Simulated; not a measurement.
def2 core potentials replace the inner electrons of Sb.

Species: Ga19Sb19H44 rod of 8 cages (charge 0, multiplicity 1).

Computed with PBE-D3(BJ)/def2-SVP. No frequencies were computed at this level.

Input:
```yaml
crystal:
  periodic: [false, false, false]
  atoms:
    - { symbol: Ga, position_ang: [-2.253193, 0.741352, -0.757579] }
    - { symbol: Sb, position_ang: [-3.832795, -0.756201, 0.775952] }
    - { symbol: Sb, position_ang: [-0.77171, -0.77427, -2.287589] }
    - { symbol: Sb, position_ang: [-0.747143, 2.270094, 0.746363] }
    - { symbol: Ga, position_ang: [-5.333111, -2.25068, -0.78657] }
    - { symbol: Ga, position_ang: [-2.289575, -2.276711, -3.837033] }
    - { symbol: Ga, position_ang: [-2.30778, -2.275355, 2.275413] }
    - { symbol: Ga, position_ang: [0.77305, -2.286368, -0.762682] }
    - { symbol: Ga, position_ang: [0.75998, 0.763966, -3.847477] }
    - { symbol: Ga, position_ang: [0.758942, 0.759057, 2.269286] }
    - { symbol: Ga, position_ang: [0.749824, 3.836056, -0.748352] }
    - { symbol: Sb, position_ang: [-3.802146, -3.808439, -2.306369] }
    - { symbol: Sb, position_ang: [-0.772252, -3.767891, 0.757572] }
    - { symbol: Sb, position_ang: [-0.770754, -0.796494, 3.796063] }
    - { symbol: Sb, position_ang: [2.302296, -0.785109, 0.748943] }
    - { symbol: Sb, position_ang: [2.277765, 2.270139, -2.297176] }
    - { symbol: Ga, position_ang: [-2.295513, -5.322424, -0.798452] }
    - { symbol: Ga, position_ang: [3.831114, 0.757096, -0.783732] }
    - { symbol: Sb, position_ang: [-6.85389, -3.83441, 0.740929] }
    - { symbol: Sb, position_ang: [-3.820896, -3.820628, 3.795708] }
    - { symbol: Sb, position_ang: [2.300921, 2.271845, 3.795313] }
    - { symbol: Sb, position_ang: [2.271581, 5.295552, 0.765998] }
    - { symbol: Ga, position_ang: [-5.331182, -5.350011, -3.851655] }
    - { symbol: Ga, position_ang: [-5.335102, -5.337485, 2.258397] }
    - { symbol: Ga, position_ang: [3.843789, 3.816918, -3.819108] }
    - { symbol: Ga, position_ang: [3.818513, 3.813141, 2.269958] }
    - { symbol: Sb, position_ang: [-3.813824, -6.875397, 0.720761] }
    - { symbol: Sb, position_ang: [5.328182, 2.296289, 0.76553] }
    - { symbol: Ga, position_ang: [-8.39887, -5.34221, -0.767572] }
    - { symbol: Ga, position_ang: [3.863779, 6.868586, -0.781985] }
    - { symbol: Sb, position_ang: [-6.898533, -6.85807, -2.26865] }
    - { symbol: Sb, position_ang: [5.381071, 5.330421, -2.325574] }
    - { symbol: Ga, position_ang: [-5.31853, -8.430047, -0.778393] }
    - { symbol: Ga, position_ang: [6.866931, 3.807952, -0.766558] }
    - { symbol: Sb, position_ang: [5.280422, 5.379784, 3.784886] }
    - { symbol: Sb, position_ang: [5.343234, 8.400313, 0.778763] }
    - { symbol: Ga, position_ang: [6.833234, 6.864691, 2.295737] }
    - { symbol: Sb, position_ang: [8.384094, 5.328398, 0.760611] }
    - { symbol: H, position_ang: [-3.183659, 1.682535, -1.691013] }
    - { symbol: H, position_ang: [-4.82525, 0.229051, 1.777392] }
    - { symbol: H, position_ang: [-1.776869, 3.288578, 1.757939] }
    - { symbol: H, position_ang: [-6.220121, -1.377231, -1.676501] }
    - { symbol: H, position_ang: [-1.376904, -3.20035, -4.748834] }
    - { symbol: H, position_ang: [-3.197145, -1.392729, -4.718289] }
    - { symbol: H, position_ang: [1.64198, -3.22664, -1.696606] }
    - { symbol: H, position_ang: [1.661646, -0.133784, -4.756361] }
    - { symbol: H, position_ang: [-0.136498, 1.681371, -4.743776] }
    - { symbol: H, position_ang: [-0.131148, 4.711995, -1.701558] }
    - { symbol: H, position_ang: [0.2035, -4.825108, 1.736765] }
    - { symbol: H, position_ang: [-1.771278, 0.266161, 4.840531] }
    - { symbol: H, position_ang: [0.275844, -1.789792, 4.811874] }
    - { symbol: H, position_ang: [3.271047, -1.768316, 1.709757] }
    - { symbol: H, position_ang: [-1.384377, -6.197074, -1.70578] }
    - { symbol: H, position_ang: [4.743325, -0.160364, -1.749318] }
    - { symbol: H, position_ang: [-7.878325, -2.827944, 1.765511] }
    - { symbol: H, position_ang: [-4.81946, -2.829402, 4.812379] }
    - { symbol: H, position_ang: [-2.814809, -4.852007, 4.776546] }
    - { symbol: H, position_ang: [1.24164, 3.26973, 4.823549] }
    - { symbol: H, position_ang: [3.286613, 1.296581, 4.779379] }
    - { symbol: H, position_ang: [1.285709, 6.310177, 1.7997] }
    - { symbol: H, position_ang: [-4.441059, -6.240052, -4.734787] }
    - { symbol: H, position_ang: [-6.225503, -4.414086, -4.721203] }
    - { symbol: H, position_ang: [-6.279001, -6.263247, 3.174403] }
    - { symbol: H, position_ang: [4.71732, 2.861286, -4.743346] }
    - { symbol: H, position_ang: [2.896991, 4.761784, -4.751788] }
    - { symbol: H, position_ang: [-2.810169, -7.893334, 1.7368] }
    - { symbol: H, position_ang: [6.310134, 1.335468, 1.741085] }
    - { symbol: H, position_ang: [-9.287421, -4.450062, -1.690418] }
    - { symbol: H, position_ang: [-9.316146, -6.281215, 0.131209] }
    - { symbol: H, position_ang: [2.919476, 7.746003, -1.724278] }
    - { symbol: H, position_ang: [-7.8411, -7.893994, -3.295347] }
    - { symbol: H, position_ang: [6.323993, 6.338414, -3.309098] }
    - { symbol: H, position_ang: [-4.430784, -9.301016, -1.662429] }
    - { symbol: H, position_ang: [-6.26023, -9.32016, 0.109651] }
    - { symbol: H, position_ang: [7.771275, 2.852041, -1.675113] }
    - { symbol: H, position_ang: [4.311327, 6.316304, 4.797029] }
    - { symbol: H, position_ang: [6.315978, 4.31507, 4.796012] }
    - { symbol: H, position_ang: [4.336085, 9.389634, 1.709473] }
    - { symbol: H, position_ang: [6.361275, 9.373311, -0.242688] }
    - { symbol: H, position_ang: [7.757546, 7.75853, 3.153074] }
    - { symbol: H, position_ang: [9.346837, 4.334349, 1.747539] }
    - { symbol: H, position_ang: [9.361543, 6.332386, -0.257224] }
basis:
  gaussian: { orbitals: def2-svp }
hamiltonian:
  xc: pbe
  dispersion: d3bj
relax:
  max_steps: 150
  f_tol: 0.02
scf:
  lower_state_search: "off"
```

Output:

```
[...]
15301 factors; their error is unknown
mean field -1119852.96648281 eV, -41153.8374546398 hartree, gradient 3.5e-6 eV, S^2 0.000000; 0 other end points of the search recorded, 0 dependent functions left out
reference -1119852.96666230 eV, -41153.8374612360 hartree; 535, 535 occupied and 787, 787 virtual orbitals, 15301 factors
relax step   6: F+E_penalty+E_count = -1119859.58513783 eV  Δ(F+E_penalty+E_count) = +7.851e-2 eV  max|allowed force component| = 3.284e-1 eV/Å  Δτ_max = 0.1323 Å  (21 SCF iters, rejected (line search))
these checks for a lower state are left out or cut short: stability, starts, cluster_reference, orbital_swaps, neighbouring_geometries, increment
15301 factors; their error is unknown
mean field -1119853.03899329 eV, -41153.8401193509 hartree, gradient 2.4e-6 eV, S^2 0.000000; 0 other end points of the search recorded, 0 dependent functions left out
reference -1119853.03917296 eV, -41153.8401259535 hartree; 535, 535 occupied and 787, 787 virtual orbitals, 15301 factors
relax step   7: F+E_penalty+E_count = -1119859.67401215 eV  Δ(F+E_penalty+E_count) = -1.037e-2 eV  max|allowed force component| = 2.441e-2 eV/Å  Δτ_max = 0.0633 Å  (22 SCF iters, accepted)
these checks for a lower state are left out or cut short: stability, starts, cluster_reference, orbital_swaps, neighbouring_geometries, increment
15301 factors; their error is unknown
mean field evaluation 64: about -1119853.0367 eV, gradient 2.2e-6 eV
mean field -1119853.03674502 eV, -41153.8400367282 hartree, gradient 2.6e-6 eV, S^2 0.000000; 0 other end points of the search recorded, 0 dependent functions left out
reference -1119853.03692478 eV, -41153.8400433343 hartree; 535, 535 occupied and 787, 787 virtual orbitals, 15301 factors
relax step   8: F+E_penalty+E_count = -1119859.67430272 eV  Δ(F+E_penalty+E_count) = -2.906e-4 eV  max|allowed force component| = 6.633e-2 eV/Å  Δτ_max = 0.0641 Å  (21 SCF iters, accepted)
these checks for a lower state are left out or cut short: stability, starts, cluster_reference, orbital_swaps, neighbouring_geometries, increment
15301 factors; their error is unknown
mean field -1119853.04467222 eV, -41153.8403280476 hartree, gradient 2.4e-6 eV, S^2 0.000000; 0 other end points of the search recorded, 0 dependent functions left out
reference -1119853.04485196 eV, -41153.8403346528 hartree; 535, 535 occupied and 787, 787 virtual orbitals, 15301 factors
relax step   9: F+E_penalty+E_count = -1119859.68053367 eV  Δ(F+E_penalty+E_count) = -6.231e-3 eV  max|allowed force component| = 1.437e-2 eV/Å  Δτ_max = 0.0304 Å  (22 SCF iters, accepted)
these checks for a lower state are left out or cut short: stability, starts, cluster_reference, orbital_swaps, neighbouring_geometries, increment
15301 factors; their error is unknown
mean field -1119853.04591880 eV, -41153.8403738584 hartree, gradient 2.5e-6 eV, S^2 0.000000; 0 other end points of the search recorded, 0 dependent functions left out
reference -1119853.04609849 eV, -41153.8403804620 hartree; 535, 535 occupied and 787, 787 virtual orbitals, 15301 factors
relax step  10: F+E_penalty+E_count = -1119859.68243565 eV  Δ(F+E_penalty+E_count) = -1.902e-3 eV  max|allowed force component| = 1.248e-2 eV/Å  Δτ_max = 0.0253 Å  (22 SCF iters, accepted)
these checks for a lower state are left out or cut short: stability, starts, cluster_reference, orbital_swaps, neighbouring_geometries, increment
15301 factors; their error is unknown
mean field -1119853.04652778 eV, -41153.8403962381 hartree, gradient 2.7e-6 eV, S^2 0.000000; 0 other end points of the search recorded, 0 dependent functions left out
reference -1119853.04670740 eV, -41153.8404028389 hartree; 535, 535 occupied and 787, 787 virtual orbitals, 15301 factors
relax step  11: F+E_penalty+E_count = -1119859.68506286 eV  Δ(F+E_penalty+E_count) = -2.627e-3 eV  max|allowed force component| = 3.065e-2 eV/Å  Δτ_max = 0.0622 Å  (22 SCF iters, accepted)
these checks for a lower state are left out or cut short: stability, starts, cluster_reference, orbital_swaps, neighbouring_geometries, increment
15301 factors; their error is unknown
mean field -1119853.04674797 eV, -41153.8404043301 hartree, gradient 2.5e-6 eV, S^2 0.000000; 0 other end points of the search recorded, 0 dependent functions left out
reference -1119853.04692752 eV, -41153.8404109283 hartree; 535, 535 occupied and 787, 787 virtual orbitals, 15301 factors
relax step  12: F+E_penalty+E_count = -1119859.68628462 eV  Δ(F+E_penalty+E_count) = -1.222e-3 eV  max|allowed force component| = 1.658e-2 eV/Å  Δτ_max = 0.0497 Å  (22 SCF iters, accepted)
these checks for a lower state are left out or cut short: stability, starts, cluster_reference, orbital_swaps, neighbouring_geometries, increment
15301 factors; their error is unknown
mean field evaluation 96: about -1119853.0450 eV, gradient 1.9e-1 eV
mean field -1119853.04513968 eV, -41153.8403452262 hartree, gradient 2.5e-6 eV, S^2 0.000000; 0 other end points of the search recorded, 0 dependent functions left out
reference -1119853.04531922 eV, -41153.8403518244 hartree; 535, 535 occupied and 787, 787 virtual orbitals, 15301 factors
relax step  13: F+E_penalty+E_count = -1119859.68685433 eV  Δ(F+E_penalty+E_count) = -5.697e-4 eV  max|allowed force component| = 1.130e-2 eV/Å  Δτ_max = 0.0219 Å  (22 SCF iters, accepted)
Total energy: -1119859.68703387 eV, -41154.0844303358 hartree
Atom 0 at    -2.420655     0.705868    -1.014971 Å, force     0.006899     0.005837    -0.003255 eV/Å
Atom 1 at    -3.918006    -0.858993     0.548206 Å, force    -0.001755    -0.003930    -0.002569 eV/Å
Atom 2 at    -0.787906    -0.785943    -2.440469 Å, force    -0.006220    -0.005079     0.003110 eV/Å
Atom 3 at    -0.780402     2.271636     0.542504 Å, force    -0.003530     0.001932     0.000706 eV/Å
Atom 4 at    -5.594823    -2.486621    -0.898760 Å, force     0.005293     0.002595    -0.000230 eV/Å
Atom 5 at    -2.410637    -2.406896    -3.974237 Å, force    -0.001385    -0.001059    -0.002046 eV/Å
Atom 6 at    -2.410901    -2.418656     2.029403 Å, force    -0.003842    -0.004194     0.006368 eV/Å
Atom 7 at     0.707587    -2.418276    -1.018908 Å, force     0.007809     0.004189    -0.003250 eV/Å
Atom 8 at     0.750008     0.752719    -4.009895 Å, force     0.002466     0.001441    -0.000990 eV/Å
Atom 9 at     0.736350     0.736853     2.042241 Å, force     0.001747     0.001529     0.001831 eV/Å
Atom 10 at     0.737320     3.861778    -0.976112 Å, force     0.002293     0.000343    -0.001462 eV/Å
Atom 11 at    -3.921620    -3.922627    -2.344620 Å, force     0.006105     0.004128    -0.002765 eV/Å
Atom 12 at    -0.852761    -3.921838     0.542800 Å, force    -0.003475    -0.001317    -0.002969 eV/Å
Atom 13 at    -0.812963    -0.819529     3.545509 Å, force    -0.000534    -0.000010     0.001849 eV/Å
Atom 14 at     2.271169    -0.780477     0.542927 Å, force     0.001274    -0.004120    -0.000313 eV/Å
Atom 15 at     2.354293     2.350383    -2.402269 Å, force     0.002083     0.002042    -0.001693 eV/Å
Atom 16 at    -2.483000    -5.597255    -0.902543 Å, force     0.001025     0.005636    -0.000915 eV/Å
Atom 17 at     3.865018     0.734208    -0.974242 Å, force    -0.001333     0.002771    -0.001728 eV/Å
Atom 18 at    -7.019733    -4.039224     0.731824 Å, force    -0.006987     0.004360     0.003927 eV/Å
Atom 19 at    -3.907409    -3.918865     3.620564 Å, force    -0.000179     0.001534     0.004070 eV/Å
Atom 20 at     2.309524     2.307889     3.599414 Å, force    -0.002697    -0.000570    -0.001144 eV/Å
Atom 21 at     2.352062     5.391481     0.644036 Å, force    -0.003044    -0.001340    -0.001897 eV/Å
Atom 22 at    -5.505791    -5.504679    -3.912630 Å, force     0.000103    -0.000364    -0.000337 eV/Å
Atom 23 at    -5.630240    -5.635793     2.316678 Å, force    -0.000638    -0.001064    -0.004409 eV/Å
Atom 24 at     3.846458     3.842803    -4.051186 Å, force     0.000154    -0.001445    -0.002753 eV/Å
Atom 25 at     3.901374     3.899606     2.168621 Å, force     0.003868     0.003564     0.000476 eV/Å
Atom 26 at    -4.034251    -7.022860     0.728869 Å, force     0.004062    -0.006840     0.003028 eV/Å
Atom 27 at     5.393918     2.349092     0.646016 Å, force    -0.000906    -0.001270    -0.001732 eV/Å
Atom 28 at    -8.785024    -5.605534    -0.679972 Å, force    -0.001477     0.003305     0.005357 eV/Å
Atom 29 at     3.874355     7.006946    -0.836631 Å, force     0.008600    -0.001704     0.005246 eV/Å
Atom 30 at    -6.909274    -6.910749    -2.086781 Å, force    -0.003660    -0.003972    -0.011298 eV/Å
Atom 31 at     5.372490     5.366489    -2.279756 Å, force    -0.003673    -0.003284    -0.003816 eV/Å
Atom 32 at    -5.598490    -8.787023    -0.686138 Å, force     0.003298    -0.003180     0.004958 eV/Å
Atom 33 at     7.011802     3.870353    -0.833158 Å, force    -0.002520     0.007435     0.004422 eV/Å
Atom 34 at     5.424356     5.428562     3.779596 Å, force     0.005154     0.001875     0.007403 eV/Å
Atom 35 at     5.475710     8.357538     0.925953 Å, force    -0.000192     0.002469    -0.004523 eV/Å
Atom 36 at     7.149310     7.148840     2.627482 Å, force    -0.000676    -0.000570     0.003308 eV/Å
Atom 37 at     8.360009     5.471897     0.930538 Å, force     0.001675    -0.000806    -0.003075 eV/Å
Atom 38 at    -3.284664     1.792659    -1.776498 Å, force    -0.002059    -0.001712     0.002778 eV/Å
Atom 39 at    -4.666114     0.147247     1.739821 Å, force     0.000734    -0.001817    -0.002183 eV/Å
Atom 40 at    -1.554792     3.270789     1.722237 Å, force    -0.001823    -0.001104    -0.002625 eV/Å
Atom 41 at    -6.507251    -1.444152    -1.667590 Å, force     0.001870    -0.002296     0.002888 eV/Å
Atom 42 at    -1.366345    -3.344238    -4.705758 Å, force    -0.001546     0.000830     0.000042 eV/Å
Atom 43 at    -3.351014    -1.361339    -4.700091 Å, force     0.000913    -0.001555    -0.000337 eV/Å
Atom 44 at     1.796377    -3.278135    -1.782666 Å, force    -0.003442    -0.001260     0.003483 eV/Å
Atom 45 at     1.839181    -0.141488    -4.728724 Å, force    -0.001498     0.000775     0.000137 eV/Å
Atom 46 at    -0.142850     1.846184    -4.723838 Å, force     0.000297    -0.001086    -0.000029 eV/Å
Atom 47 at    -0.110437     4.963460    -1.731976 Å, force    -0.000332    -0.000488     0.001851 eV/Å
Atom 48 at     0.156617    -4.671190     1.730973 Å, force    -0.002232     0.000968    -0.001870 eV/Å
Atom 49 at    -1.618277     0.187795     4.685038 Å, force     0.000486     0.002101    -0.000404 eV/Å
Atom 50 at     0.201787    -1.624831     4.678373 Å, force     0.002117     0.000193     0.000409 eV/Å
Atom 51 at     3.266702    -1.558865     1.722942 Å, force     0.000087    -0.001436    -0.001999 eV/Å
Atom 52 at    -1.442799    -6.509955    -1.674108 Å, force    -0.002032     0.002290     0.003215 eV/Å
Atom 53 at     4.966545    -0.114812    -1.728665 Å, force     0.000550    -0.000724     0.001140 eV/Å
Atom 54 at    -7.816134    -2.973897     1.831000 Å, force     0.000734    -0.000203     0.002849 eV/Å
Atom 55 at    -4.587127    -2.799848     4.743053 Å, force    -0.001910    -0.001472    -0.001831 eV/Å
Atom 56 at    -2.785037    -4.607086     4.734284 Å, force    -0.000589    -0.001592    -0.001447 eV/Å
Atom 57 at     1.465230     3.280500     4.738959 Å, force    -0.000527    -0.000745    -0.000765 eV/Å
Atom 58 at     3.282497     1.460585     4.736210 Å, force     0.000461    -0.000697     0.000163 eV/Å
Atom 59 at     1.563872     6.404164     1.801026 Å, force    -0.000594    -0.003756    -0.000670 eV/Å
Atom 60 at    -4.506605    -6.481238    -4.657596 Å, force    -0.003976     0.001852     0.003280 eV/Å
Atom 61 at    -6.483293    -4.504039    -4.654169 Å, force     0.000957    -0.002991     0.001989 eV/Å
Atom 62 at    -6.367356    -6.374860     3.504724 Å, force     0.000775     0.000714    -0.004003 eV/Å
Atom 63 at     4.970529     2.974555    -4.740577 Å, force    -0.001173     0.003080     0.001777 eV/Å
Atom 64 at     2.978667     4.968518    -4.738344 Å, force     0.002556    -0.000484     0.001346 eV/Å
Atom 65 at    -2.968465    -7.821105     1.826183 Å, force     0.000502     0.000744     0.003156 eV/Å
Atom 66 at     6.404568     1.560126     1.804123 Å, force    -0.003164    -0.000824    -0.000227 eV/Å
Atom 67 at    -9.582936    -4.570667    -1.572772 Å, force     0.003288    -0.006310     0.001668 eV/Å
Atom 68 at    -9.459322    -6.527999     0.416655 Å, force     0.003911     0.004725    -0.003522 eV/Å
Atom 69 at     3.082187     8.144934    -1.591269 Å, force     0.001437    -0.001290     0.001740 eV/Å
Atom 70 at    -7.912463    -7.913288    -3.068507 Å, force    -0.000526    -0.000845    -0.001744 eV/Å
Atom 71 at     6.474332     6.468306    -3.024368 Å, force     0.001744     0.001538    -0.002416 eV/Å
Atom 72 at    -4.562392    -9.579888    -1.582165 Å, force    -0.007048     0.003608     0.002125 eV/Å
Atom 73 at    -6.518174    -9.466739     0.409424 Å, force     0.004386     0.003554    -0.003226 eV/Å
Atom 74 at     8.150628     3.077382    -1.585614 Å, force    -0.000902     0.001361     0.001112 eV/Å
Atom 75 at     4.452498     6.281480     4.909062 Å, force     0.000655    -0.000856     0.000085 eV/Å
Atom 76 at     6.270455     4.464707     4.921238 Å, force    -0.002092     0.001213    -0.001515 eV/Å
Atom 77 at     4.617396     9.509365     1.869201 Å, force    -0.001820     0.001563    -0.000804 eV/Å
Atom 78 at     6.484148     9.490134     0.117992 Å, force    -0.004046     0.001520     0.001630 eV/Å
Atom 79 at     8.011677     8.011542     3.621626 Å, force    -0.003195    -0.002786    -0.005023 eV/Å
Atom 80 at     9.507072     4.611722     1.877862 Å, force     0.001583    -0.001918    -0.000778 eV/Å
Atom 81 at     9.497409     6.476704     0.124907 Å, force     0.001296    -0.003249     0.001671 eV/Å
Dipole moment:     5.361666     5.360595     4.367182 e Å
Checks for a lower state left out: stability, starts, cluster_reference, orbital_swaps, neighbouring_geometries, increment
```

Cost: around 2.1 core-hours (rough).
